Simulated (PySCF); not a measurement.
These are B3LYP-D3(BJ)/def2-TZVP // B3LYP-D3(BJ)/def2-SVP in PySCF 2.14.0 values and carry that method's errors. Gas-phase values, no solvent. One relaxed conformer stands for a flexible species; it need not be the lowest. B3LYP has the VWN-RPA correlation part, as in Gaussian. Delta-SCF ions had no search for a lower state. 

Reference species (SMILES): `BC1(B)CCCCC1` (neutral, multiplicity 1).

The vertical ionisation energy (Delta-SCF) is 9.70 eV and the HOMO comes out as -7.78 eV.

Changed species: `B[C@H]1[C@H](B)CCCC1`.

### Question
Predict the effect on the vertical ionisation energy (Delta-SCF) and HOMO.

### Answer
the vertical ionisation energy (Delta-SCF) goes up by 0.03 eV, to 9.73 eV; the HOMO is nearly the same.
